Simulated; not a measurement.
Species: Rf2+. Configuration: [Rn] 5f14 7s2. Calculated with a radial shooting solver on a logarithmic mesh with Libxc functionals: Dirac Kohn-Sham, revPBE, spin-unpolarised, spherical densities, finite nucleus; Fermi nuclear charge, rms radius 5.95 fm (estimated from 0.836 A^(1/3) + 0.57 fm).

Spin-orbit splittings of the eigenvalues, e(l+1/2) - e(l-1/2), with zeta = 2 splitting/(2l+1) and mean radii in bohr:

shell  occ.  splitting (eV)  zeta (eV)  <r> j=l-1/2  <r> j=l+1/2
2p        6            7191       4794      0.03662      0.04863
3p        6            1709       1139       0.1130       0.1344
3d       10           317.5      127.0       0.1151       0.1211
4p        6           472.0      314.7       0.2575       0.2977
4d       10           81.68      32.67       0.2903       0.3016
4f       14           23.21      6.631       0.2826       0.2879
5p        6           126.3      84.23       0.5392       0.6224
5d       10           18.45      7.379       0.6733       0.7009
5f       14           2.995     0.8557       0.9242       0.9526
6p        6           20.80      13.86        1.254        1.514

Timing: the calculation behind this took 0.19 s (wall time) on one thread (processor not recorded).
